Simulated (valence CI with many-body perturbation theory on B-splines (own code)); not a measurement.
**Questions on Db74+**

Computed by relativistic CI+MBPT: three valence electrons over a frozen Dirac-Fock core [Ar] 3d10, a basis of 11 s, 11 p, 10 d, 8 f, 5 g, 2 h functions for each j, with the one-electron correlation potential Σ1, the two-electron term Σ2, the three-electron term Σ3, Breit, model QED; selected CI, second order for the rest, scaled by the run's own slope (own B-spline code, finite nucleus).

No measured spectrum was set against this ion. As an estimate, large intervals hold to a few tenths of a per cent, small ones and those within an open d or f shell to about a per cent.

Levels are named by their leading jj configuration (3d3/2^4 stands for four electrons in 3d with j = 3/2), which in mixed levels can hold well under half, so a name can repeat and another be missing.

Rates and lifetimes use the calculated energies. Strong lines usually hold to 10 to 20 %, long lifetimes can be off by a factor of two.

Task: What is the ground level?

Result: (4s^2 4p1/2) J=1/2, composition 100 % 4s²4p ²P°, g = 0.647.

Task: Where does the other parity begin?

Result: At (4s 4p1/2^2) J=1/2, 189.5 eV.

Task: Among levels below 2658.0 eV, which E1 lines absorb most strongly from the ground level?

Result: to (4s^2 4d3/2) J=3/2 at 1.318 nm, f = 1.16; to (4s 4p1/2 4p3/2) J=3/2 at 1.444 nm, f = 0.605; to (4s 4p1/2 4p3/2) J=1/2 at 1.439 nm, f = 0.527.

Task: What is the ionisation energy?

Result: 6385.8 eV; NIST lists 6380 ± 90 eV (theoretical).

Task: How well does LS coupling describe the low levels?

Result: Among the lowest 20 levels the leading LS term, summed over configurations, holds 64 % on average. For single configurations the figures are 64 % in LS and 98 % in jj coupling. Terms mix most in the J = 3/2 level at 1131.7 eV, where the leading one holds 33 %.

The run behind this took 1.7 min of wall time on one thread of AMD EPYC 7R43 (Zen 3). The host was shared with other jobs, which can slow a run.
